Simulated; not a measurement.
Ligand exchange: CBrF3 + BCl2F → CF4 + BBrCl2

Species: CBrF3 (bromofluoroform) `FC(F)(F)Br`, singlet; BCl2F (dichlorofluoroborane) `FB(Cl)Cl`, singlet; CF4 `FC(F)(F)F`, singlet; BBrCl2 (bromodichloroborane) `ClB(Cl)Br`, singlet. The partners trade Br for F: C–Br and B–F bonds give way to C–F and B–Br.

Shapes, held fixed at every level: PBE0-D4/def2-TZVP. Programs: an electronic-structure code. The zero-point and thermal change to 298 K, harmonic and unscaled (PBE0-D4/def2-TZVP), is +1.1 kJ/mol.

Task: Estimate the reaction enthalpy at 298 K.

Result: From tabulated heats of formation (Active Thermochemical Tables, NIST-JANAF tables), ΔH(298 K) = +26.3 kJ/mol. Nearest: PBE-D4/def2-TZVPP (+0.4); farthest: MP2/def2-SVP (-28.3). 5 of 7 levels lie within 10 kJ/mol. The tabulated values of BCl2F, BBrCl2 are in doubt (older tables, estimates, or at odds with other calculations) and kept here. The wrong sign comes from MP2/def2-SVP, CCSD/def2-SVP. Relativity is left out for Br. Outer-core shells of Br are correlated in most correlated rows, in sets that cover them unevenly. Core time is wall time times threads, on shared x86 and Arm servers, and rough.

```csv
level,kind,ΔH (kJ/mol),computed − measured,core time (all species)
PBE-D4/def2-TZVPP,GGA,+26.7,+0.4,16 s
B3LYP-D4/def2-TZVPP,global hybrid,+30.1,+3.8,28 s
PBE0-D4/def2-TZVPP,global hybrid,+17.9,-8.4,22 s
wB97M-V/def2-TZVPP,range-separated hybrid,+24.5,-1.8,75 s
MP2/def2-SVP,perturbation theory,-2.0,-28.3,–
CCSD/def2-SVP,coupled cluster or CI,-0.3,-26.6,–
CCSD(T)/def2-TZVPP,coupled cluster or CI,+18.8,-7.5,1.9 min
```

Timing: 28 timed runs behind this (inputs of 4 to 5 atoms) took 0.45 to 44 s of wall time each (median 3.7 s), on 2 to 4 threads of various AMD EPYC and Arm Neoverse processors (where recorded), plus one NVIDIA H100 GPU for one of the runs. Some hosts and some GPUs were shared, and the program was a development build.
